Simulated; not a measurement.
Values are calculated unless marked as measured or tabulated.
Dispersion coefficients C6 (hartree bohr^6) between ground-configuration atoms and ions, from the Casimir-Polder integral (3/pi) of alpha_A(iw) alpha_B(iw). Level of theory: scalar-relativistic Kohn-Sham, exchange-only LDA, spin-polarised, spherical densities, finite nucleus; open shells are filled with parallel spins first (spin-orbit coupling, left out, can overturn this in heavy ions); Fermi nuclear charge, rms radius of each element as measured or else 0.836 A^(1/3) + 0.57 fm (a radial shooting solver on a logarithmic mesh with Libxc functionals). Response by self-consistent Sternheimer equations with the Hartree and adiabatic exchange-only LDA kernel, the relativistic mass of each level held fixed and spin-orbit coupling left out. For heavy and open-shell atoms this level of theory can miss by tens of per cent.

C6       Re     Sr     Kr     Br   Rf3+     Xe
Re    816.4
Sr     1502   3147
Kr    332.5  538.1  152.3
Br    386.6  642.1  172.8  197.2
Rf3+  264.5  427.3  121.7  137.4  100.2
Xe    500.1  826.9  224.3  255.7  178.9  331.8

Static polarisabilities (bohr^3): Re ([Xe] 4f14 5d5 6s2) 70.36, Sr ([Kr] 5s2) 196.7, Kr ([Kr]) 19.28, Br ([Ar] 3d10 4s2 4p5) 24.00, Rf3+ ([Rn] 5f14 7s1) 15.62, Xe ([Xe]) 30.69. The combination rule 2 Ca Cb / ((alpha_b/alpha_a) Ca + (alpha_a/alpha_b) Cb) gives 1508 for Re-Sr, against 1502 from the integral.

Time and hardware: 6 timed runs behind this needed 1.6 to 7 s of wall time each (median 4.3 s), on one thread (processor not recorded).
